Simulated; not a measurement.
Consider the substitution at a C–C bond: `BN=CC` + `c1cc[nH]c1` → `Cn1cccc1` + `BN=C`.

Computed with an electronic-structure code on PBE0-D4/def2-TZVP structures; ΔE is electronic, products minus reactants. CBS: MP2 limit from def2 TZ/QZ plus the TZ coupled-cluster correction, frozen cores.

| species | CCSD(T)/CBS(def2) energy (Eh) |
| --- | --- |
| `BN=CC` | -159.20986 |
| `c1cc[nH]c1` | -209.90399 |
| `Cn1cccc1` | -249.15802 |
| `BN=C` | -119.93970 |

Task: Work out ΔE.

Result: ΔE = (-249.15802) + (-119.93970) − (-159.20986) − (-209.90399) = 0.01613 Eh = +42.3 kJ/mol.

Largest T1 diagnostic among the species: 0.016.

In def2-TZVPP, CCSD(T) changes the Hartree–Fock value by −3.6 kJ/mol (the triples alone add −0.9 kJ/mol) and MP2 changes it by −3.5 kJ/mol. Leaving LDA and LC-ωPBE aside and taking each functional with its dispersion term where it has one, the values, not all of them listed here, spread over 7.6 kJ/mol, from BLYP-D4 to B97M-V. At CCSD(T), def2-SVP lies −7.3 kJ/mol from the extrapolated value and def2-TZVPP −2.3 kJ/mol.

Wall times of runs on species here: PBE0-D4/def2-TZVP vibrational analysis (4 runs), 40 s to 3.4 min each. They ran on 2 to 4 threads of Arm Neoverse V1 or Arm Neoverse V2 (where recorded). Some shared hosts; development build.
